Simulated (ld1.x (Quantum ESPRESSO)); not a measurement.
How hard is this Pu TM potential?

Pu (Z = 94), norm-conserving Troullier–Martins (Kleinman–Bylander form), made with ld1.x (Quantum ESPRESSO) 7.5 (PBE, scalar-relativistic). Core [Xe] 4f14 5d10, reference 5f6 6s2 6p6 6d0 7s2 7p0. Waves: 6p (bound): rc 2.50 bohr; 6d (bound, empty): rc 4.20 bohr; 5f (bound): rc 1.15 bohr; 6s (bound): rc 1.55 bohr. Local part: the s channel. Core correction: none.

Occupied shells without a wave of their own: 7s. They enter only through the test configuration that unscreens the potential.

The pseudo-atom Hamiltonian at the reference potential is diagonalised in spherical Bessel functions j_l(qr) that vanish at 20 bohr, with q² up to the cutoff. All-electron valence levels (Ry): 6p -1.6449, 7p -0.0707, 6d -0.0967, 5f -0.1449, 6s -3.6025, 7s -0.2831.

**Question.** How do the lowest levels (Ry) of each channel move with the cutoff, and are there ghosts?

**Answer.**

```
cutoff (Ry)     p #1     p #2     d #1     f #1    f #2     s #1     s #2    s #3  Σ f·Δε (mRy)
          8  -1.6288  -0.0702  -0.0948   0.0946  0.2039  -2.9385  -0.2126  0.0135        3012.1
         12  -1.6352  -0.0713  -0.0967   0.0946  0.2037  -3.2864  -0.2458  0.0075        2211.2
         21  -1.6443  -0.0719  -0.0967   0.0945  0.2032  -3.5491  -0.2811  0.0017        1560.2
         30  -1.6448  -0.0721  -0.0967   0.0945  0.2028  -3.5561  -0.2832  0.0013        1539.1
         45  -1.6450  -0.0721  -0.0967   0.0944  0.2016  -3.5873  -0.2856  0.0010        1470.0
         55  -1.6450  -0.0721  -0.0967   0.0943  0.1990  -3.5993  -0.2872  0.0007        1442.2
         70  -1.6450  -0.0721  -0.0967   0.0921  0.1306  -3.6007  -0.2875  0.0007        1425.7
        100  -1.6450  -0.0721  -0.0967  -0.1016  0.0952  -3.6022  -0.2876  0.0007         260.2
        120  -1.6450  -0.0721  -0.0967  -0.1343  0.0951  -3.6025  -0.2876  0.0006          63.1
        180  -1.6450  -0.0721  -0.0967  -0.1447  0.0951  -3.6026  -0.2876  0.0006           0.5
        230  -1.6450  -0.0721  -0.0967  -0.1448  0.0951  -3.6026  -0.2876  0.0006           0.2
        400  -1.6450  -0.0721  -0.0967  -0.1448  0.0951  -3.6026  -0.2876  0.0006           0.0
```

Result: no extra level below or beside the all-electron valence levels (p, d, f, s tested); 10 mRy is reached at 160 Ry and 1 mRy at 180 Ry.

Time and hardware: the run behind this took 2.5 s on one thread (processor not recorded).
